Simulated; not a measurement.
`F[SiH]1[SiH2][SiH2]1`. Total charge 0; spin multiplicity 1.

```xyz
9

F     1.125   -2.413   -0.408
Si    0.615   -0.929   -0.724
Si   -1.352    0.042   -0.002
Si    0.747    0.903    0.675
H     0.926   -0.584   -2.134
H    -2.036   -0.535    1.183
H    -2.302    0.670   -0.955
H     1.369    2.177    0.233
H     0.908    0.669    2.132
```

Q: List the harmonic frequencies (cm⁻¹, unscaled) at PBE0-D4/def2-TZVP. (Estimate.)

A: the program gave: 120, 121, 264, 285, 334, 399, 470, 481, 558, 613, 621, 678, 774, 873, 887, 919, 2215, 2216, 2220, 2237, 2245.

Q: Is this a minimum?

A: Yes, all 21 modes are real.

Q: Give the ideal-gas thermochemistry at 298.15 K and 1 bar (rigid rotor, harmonic oscillator; point group Cs, symmetry number 1).

A: Zero-point energy 116.8 kJ/mol; H(298) − E = 138.1 kJ/mol; entropy 345.2 J/(mol·K), of which translation 167.3, rotation 113.7, vibration 64.2; G(298) − E = 35.2 kJ/mol.

Wall times of runs on this molecule (9 atoms): PBE0-D4/def2-TZVP relaxation, 20 s; PBE0-D4/def2-TZVP vibrational analysis, 2.2 min. They ran on 2 threads of Arm Neoverse V2. The hosts were shared with other jobs. The program was a development build.
